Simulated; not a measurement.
Species: C36 fullerene with 12 fused pentagon pairs (ring spiral 1 2 4 7 9 10 12 13 14 16 18 20), charge 0, multiplicity 1, gas phase. Level: PBE-D3(BJ)/def2-SVP // GFN2-xTB. The geometry has D2d symmetry (within 0.05 Å) and had no frequency check at the DFT level, so a distortion to lower symmetry isn't ruled out. 1 Ha = 27.2114 eV.

| state (all at the geometry of the parent) | total energy (Ha) |
|---|---|
| parent, N electrons | -1368.87134 |
| N − 1 electrons | -1368.62398 |
| N + 1 electrons | -1368.96617 |

The Kohn–Sham HOMO–LUMO gap of the parent is 0.38 eV, and the atom farthest from the centroid lies 2.8 Å from it.

Work out the vertical ionisation energy, the vertical electron affinity and the fundamental gap. Read what the fundamental gap exceeds the Kohn–Sham gap by as a charging energy e²/C, and give C and the radius of a conducting sphere of that capacitance.

IE = E(N − 1) − E(N) = 0.24736 Ha = 6.73 eV. EA = E(N) − E(N + 1) = 0.09483 Ha = 2.58 eV. Both are measured against an electron at rest far away. Fundamental gap IE − EA = 4.15 eV. The basis has no diffuse functions, which puts the anion too high, so the affinity is too small and the gap too large. Charging energy U = 4.15 − 0.38 = 3.77 eV. C = e²/U = 0.1602 aF·eV / 3.77 eV = 0.042 aF. A sphere has C = 4πε₀R, so R = 14.40 eV·Å / U = 3.8 Å, against 2.8 Å to the farthest nucleus. The reading is a model: it holds as far as a semilocal functional adds the electron as a classical charge, and a dielectric around the species lowers U.
